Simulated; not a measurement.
Born–Oppenheimer molecular dynamics of Cl3H6NSiSn (12 atoms, charge 0, multiplicity 1). It starts at the highest image of a converged band. Of that band: Neighbouring images differ by up to 2.4 eV, so the band resolves the path poorly. A vibrational analysis at the climbing image gives one clearly imaginary mode, 2063i cm⁻¹: a first-order saddle point.

The calculation used RHF/def2-SVP.

```
ensemble                      : NVE (velocity Verlet)
time step                     : 0.5 fs
steps asked                   : 200
starting velocities drawn for : 300 K
seed                          : 5539
```

First frame:

```xyz
12
Properties=species:S:1:pos:R:3
Sn -0.481 -0.026 -0.137
H -0.238 -1.337 1.438
Cl 1.576 0.885 0.453
Cl -1.304 1.693 -1.522
Cl -0.528 -1.844 -1.587
N -2.075 -0.030 1.293
H -2.857 -0.560 0.926
Si -2.604 1.356 2.282
H -3.341 0.841 3.454
H -1.374 2.055 2.701
H -3.474 2.257 1.502
H -1.133 -0.890 1.673
```

(1) What does the run give?

(2) What happens to the structure?

(3) How do temperature and energy run in time?

## Answers

(1) The run went to its last step.

| Property | Result |
| --- | --- |
| steps done | 200 |
| time covered | 100 fs |
| mean temperature over the second half | 1209 K |
| spread of the potential energy over the second half | 14.2 meV per atom |
| mean potential energy of the second half above the start | -98.1 meV per atom |

The conserved energy stayed within 0.96 meV per atom of its start (net change -0.29 meV per atom), so the integration is sound. The kinetic energy rose, since the run started high on the potential surface and went downhill. It ends in pieces (Cl3HSn + H5NSi), so much of that is their flight and rotation, not heat. A run of 0.1 ps of so small a system gives no equilibrium averages. The orbitals stay closed-shell, which can raise the energy where a bond breaks towards radicals; this wasn't checked here.

(2) Between its relaxed ends the band would form Sn1–N6, H2–H12 and break Sn1–H2, N6–H12. These pairs go: Sn1–N6 2.14 → 3.77 Å, H2–H12 1.03 → 3.97 Å, Sn1–H2 2.06 → 1.65 Å, N6–H12 1.33 → 0.91 Å. In the last frame they stand as before the step (other bonds may differ from the relaxed reactants and products). Also parted: Sn1–H12 2.11 → 4.46 Å. It ends as Cl3HSn + H5NSi. Pairs count as bonded within 1.25 times the sum of covalent radii (0.12 Å more for H–H). This is one draw of velocities; another would differ in detail.

(3) 
```tsv
time (fs)	T (K)	potential energy less start (eV)	conserved less start (meV/atom)
0	300	0.000	0.00
3	256	0.058	0.11
6	543	-0.314	0.02
9	496	-0.245	0.70
12	808	-0.659	-0.20
15	568	-0.346	0.10
18	529	-0.292	0.32
21	884	-0.759	-0.40
24	673	-0.479	0.21
27	998	-0.905	-0.22
30	1361	-1.378	-0.57
33	1062	-0.983	0.19
36	1190	-1.156	-0.43
39	1366	-1.385	-0.57
42	1126	-1.065	0.19
45	1384	-1.408	-0.59
48	1464	-1.512	-0.65
51	990	-0.889	0.26
54	1274	-1.269	-0.82
57	1265	-1.256	-0.71
60	940	-0.824	0.26
63	1363	-1.385	-0.91
66	1308	-1.310	-0.64
69	1078	-1.004	0.19
72	1396	-1.427	-0.86
75	1311	-1.314	-0.56
78	1116	-1.053	0.18
81	1409	-1.444	-0.82
84	1331	-1.339	-0.54
87	1063	-0.984	0.23
90	1413	-1.449	-0.84
93	1301	-1.300	-0.49
96	1051	-0.967	0.25
99	1395	-1.426	-0.86
```

Run time: 6.5 min on 4 threads of Arm Neoverse V2 (shared host), peak memory 0.47 GiB.
